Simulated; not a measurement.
Reactions of ClFH₆O₂Si₃ (`F[Si](Cl)(O[SiH3])O[SiH3]`).

Calculated with an electronic-structure code (gas phase, PBE0-D4/def2-TZVP geometries, no zero-point term in ΔE). CCSD(T)/CBS is the MP2 limit (def2-TZVPP, def2-QZVPP) plus CCSD(T) − MP2 in def2-TZVPP, frozen cores. This one scheme is used for every species. Functionals use def2-TZVPP. B3LYP here is the variant with VWN-RPA as its local correlation; programs differ in this. For Br, Se outer-core shells are correlated without core-valence functions, which leaves a few kJ/mol of doubt a bond. Scalar relativity is left out up to krypton. One conformer a species, not always the lowest.

```tsv
reaction	HF/CBS(def2) (kJ/mol)	B3LYP-D4 (kJ/mol)	ωB97M-V (kJ/mol)	CCSD(T)/CBS(def2) (kJ/mol)
`F[Si](Cl)(O[SiH3])O[SiH3]` + `O[SiH](Br)O[SiH3]` → `[SiH3]O[SiH](Br)O[SiH3]` + `O[Si](F)(Cl)O[SiH3]`	5	2	2	2
`F[Si](Cl)(O[SiH3])O[SiH3]` + `N=C[SeH]` → `[SiH3]/N=C\[SeH]` + `O[Si](F)(Cl)O[SiH3]`	83	60	63	62
`F[Si](Cl)(O[SiH3])O[SiH3]` + `NB(N)O` → `NB(N)O[SiH3]` + `O[Si](F)(Cl)O[SiH3]`	17	12	10	12
`F[Si](Cl)(O[SiH3])O[SiH3]` + `C#CS` → `C#CS[SiH3]` + `O[Si](F)(Cl)O[SiH3]`	72	51	47	47
`F[Si](Cl)(O[SiH3])O[SiH3]` + `[NH2][AlH][OH]` → `[OH][AlH][NH][SiH3]` + `O[Si](F)(Cl)O[SiH3]`	68	58	53	55
`F[Si](Cl)(O[SiH3])O[SiH3]` + `N[SiH](F)Br` → `F[SiH](Br)N[SiH3]` + `O[Si](F)(Cl)O[SiH3]`	69	57	52	53
`F[Si](Cl)(O[SiH3])O[SiH3]` + H₂ → `F[SiH](Cl)O[SiH3]` + `O[SiH3]`	112	116	113	114
`F[Si](Cl)(O[SiH3])O[SiH3]` + `BC#N` → `B[Si](F)(Cl)O[SiH3]` + `N#CO[SiH3]`	306	280	287	292
```

Largest T1 diagnostic: 0.014, for `BC#N`.

Wall times of runs on species here (2 to 13 atoms): PBE0-D4/def2-TZVPP single point (20 runs), 0.05 to 11 s each on 2 to 4 threads, plus one NVIDIA H100 GPU for 3 of the runs; PBE0-D4/def2-TZVP vibrational analysis (14 runs), 0.15 s to 3 min each on 2 to 4 threads. They ran on various AMD EPYC, Arm Neoverse and Intel Xeon processors (where recorded). Some hosts and some GPUs were shared with other jobs. The program was a development build.
